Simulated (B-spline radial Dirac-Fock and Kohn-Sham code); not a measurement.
# The free radon atom: differential elastic cross section for electrons at 37 keV

Level of theory: relativistic (Dirac) partial waves in the static field of the Dirac-Fock atom with Furness-McCarthy exchange, without polarisation or absorption potentials; a radial finite-basis atomic code.

Input of the calculation (task.json; shells as n, l, electrons):

```json
{"items": [{
  "Z": 86,
  "q": 0,
  "cfg": [[1, 0, 2], [2, 0, 2], [2, 1, 6], [3, 0, 2], [3, 1, 6], [3, 2, 10], [4, 0, 2], [4, 1, 6], [4, 2, 10], [4, 3, 14], [5, 0, 2], [5, 1, 6], [5, 2, 10], [6, 0, 2], [6, 1, 6]],
  "A": 222,
  "rrms": 5.6915,
  "do": "elastic",
  "energies": [[37000.0, 0]],
  "theta": [0, 10, 20, 30, 40, 50, 60, 70, 80, 90, 100, 110, 120, 130, 140, 150, 160, 170, 180]
}]}
```

Command: `python xray2_run.py task.json out`

```
θ (°)  dσ/dΩ (a₀²/sr)  Sherman function
    0             538             0.000
   10            1.00             0.000
   20           0.119            -0.003
   30          0.0311             0.009
   40          0.0119             0.046
   50         0.00582             0.083
   60         0.00337             0.081
   70         0.00222             0.019
   80         0.00163            -0.089
   90         0.00130            -0.211
  100         0.00111            -0.313
  110        0.000996            -0.375
  120        0.000934            -0.391
  130        0.000899            -0.368
  140        0.000882            -0.318
  150        0.000874            -0.249
  160        0.000871            -0.170
  170        0.000871            -0.086
  180        0.000870             0.000
```

The total elastic cross section is 1.69 a₀², the first transport cross section 0.0269 a₀² and the second, weighted with (3/2) sin²θ, 0.0520 a₀². The mean deflection is ⟨1 − cos θ⟩ = 0.0159, and 0.37 % of the collisions scatter beyond 90°.
